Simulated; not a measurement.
Reactions of BH5OSSi, SMILES `[SiH3]OBS`.

Calculated with an electronic-structure code (gas phase, PBE0-D4/def2-TZVP geometries, no zero-point term in ΔE). CCSD(T)/CBS adds triple-zeta CCSD(T) − MP2 to the extrapolated MP2 energy (def2 sets, frozen cores). This one scheme is used for every species, atoms too. No spin–orbit coupling; open shells (•) take unrestricted orbitals. Spin–orbit coupling would lower the free atoms: a little for B, Cl, O, S, Si. For Br, Mg outer-core shells are correlated without core-valence functions, so the limit isn't a true one: a few kJ/mol of doubt a bond, and 10 to 20 or more in all where bonds break to atoms. Scalar relativity is left out up to krypton. One conformer a species, not always the lowest.

| reaction | CCSD/CBS(def2) (kJ/mol) | CCSD(T)/CBS(def2) (kJ/mol) |
| --- | --- | --- |
| `[SiH3]OBS` + `C[CH](C)[Mg][OH]` → `CC(C)BS` + `[OH][Mg][O][SiH3]` | -81 | -79 |
| `[SiH3]OBS` + H₂ → `BO[SiH3]` + H₂S | 51 | 57 |
| `[SiH3]OBS` → `[SiH3]O[B]S`• + H• | 450 | 451 |
| `[SiH3]OBS` + Cl• → `[SiH3]O[B]S`• + HCl | 5 | 0 |
| `[SiH3]OBS` + `OBO` → `OB(O)BS` + silanol | 136 | 134 |
| `[SiH3]OBS` → B• + 5 H• + O• + S• + Si• | 3110 | 3150 |
| `[SiH3]OBS` + `CCBr` → `CC(Br)BS` + silanol | 115 | 111 |
| `[SiH3]OBS` + `CBN[SiH3]` → `CBN([SiH3])[SiH3]` + `OBS` | 48 | 45 |
| `[SiH3]OBS` + H₂S → `SBS` + silanol | 46 | 43 |
| `[SiH3]OBS` + ethanol → `CCOBS` + silanol | -9 | -10 |

Largest T1 diagnostic: 0.016, for `[SiH3]O[B]S`•.

Wall times of runs on species here: PBE0-D4/def2-TZVP vibrational analysis (17 runs), 0.15 s to 3.7 min each. They ran on 2 to 4 threads of various AMD EPYC and Arm Neoverse processors (where recorded), plus one NVIDIA H100 GPU for one of the runs. Some shared hosts and GPUs; development build.
